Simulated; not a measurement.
A structure relaxed at r2SCAN-D4/def2-SVP, charge 0, singlet:

Cartesian coordinates in Å:
```
Be 1.414 -0.759 -0.873
C 2.703 -1.473 -1.650
H 3.600 -0.826 -1.659
H 2.482 -1.711 -2.706
H 3.010 -2.423 -1.175
C 0.104 -0.045 -0.073
C 0.280 0.934 0.908
F 1.518 1.336 1.227
C -0.783 1.528 1.590
F -0.579 2.456 2.519
C -2.087 1.128 1.280
F -3.112 1.676 1.915
C -2.314 0.152 0.304
F -3.557 -0.220 0.018
C -1.216 -0.410 -0.348
F -1.463 -1.344 -1.278
```

**Question.** Give its formula, name or SMILES.

**Answer.** BeMe(C6F5) (C₇H₃BeF₅).

**Question.** Summarise the bond lengths by kind (pairs closer than 1.2 times the sum of covalent radii, bridged metal pairs left out).

**Answer.** 6 × C–C 1.40 Å; 5 × C–F 1.32 to 1.34 Å; 2 × Be–C 1.67 to 1.69 Å; 3 × C–H 1.11 Å.

Timing: the r2SCAN-D4/def2-SVP relaxation behind this (16 atoms in its input) took 31 s of wall time on 6 threads of AMD EPYC. The host was shared, and the program was a development build.
